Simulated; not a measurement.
Consider the ligand exchange at the Si–N bond: `C[SiH2]N` + `[BH2][AlH][OH]` → `[BH2][AlH][O][SiH2]C` + NH₃.

Calculated with an electronic-structure code (gas phase, PBE0-D4/def2-TZVP geometries, no zero-point term in ΔE). CCSD(T)/CBS adds triple-zeta CCSD(T) − MP2 to the extrapolated MP2 energy (def2 sets, frozen cores). This one scheme is used for every species. Functionals use def2-TZVPP. B3LYP here is the variant with VWN-RPA as its local correlation; programs differ in this. One conformer a species, not always the lowest.

```csv
level,ΔE (kJ/mol),difference from CCSD(T)/CBS
PBE-D4,-61.9,7.5
B3LYP-D4,-70.8,-1.4
ωB97M-V,-67.1,2.3
B2PLYP,-69.4,0.0
PBE,-60.1,9.3
r2SCAN,-68.4,1.0
PBE0,-63.5,5.9
HF/def2-TZVPP,-79.0,-9.6
MP2/def2-TZVPP,-69.3,0.1
SCS-MP2/def2-TZVPP,-71.4,-2.0
CCSD/def2-TZVPP,-71.4,-2.0
CCSD(T)/def2-TZVPP,-70.4,-1.0
MP2/def2-QZVPP,-69.1,0.3
HF/CBS(def2),-80.4,-11.0
MP2/CBS(def2),-68.3,1.1
CCSD/CBS(def2),-70.5,-1.1
CCSD(T)/CBS,-69.4,0
```

Largest T1 diagnostic among the species: 0.012.

In def2-TZVPP, CCSD(T) changes the Hartree–Fock value by +8.6 kJ/mol (the triples alone add +1.1 kJ/mol) and MP2 changes it by +9.7 kJ/mol. From PBE to PBE0 (25 % exact exchange), in def2-TZVPP and without D4, ΔE moves by −3.4 kJ/mol.

CCSD(T)/CBS has its own doubt, a few kJ/mol and more with outer-core shells, so smaller differences from it don't rank the levels.

Wall times of runs on species here (4 to 13 atoms): PBE-D4/def2-TZVPP single point (4 runs), 1.1 to 3.7 s each on 2 to 4 threads; PBE0-D4/def2-TZVP vibrational analysis (3 runs), 7.5 to 96 s each on 2 threads. They ran on various AMD EPYC, Arm Neoverse and Intel Xeon processors (where recorded). Some hosts were shared, and the program was a development build.
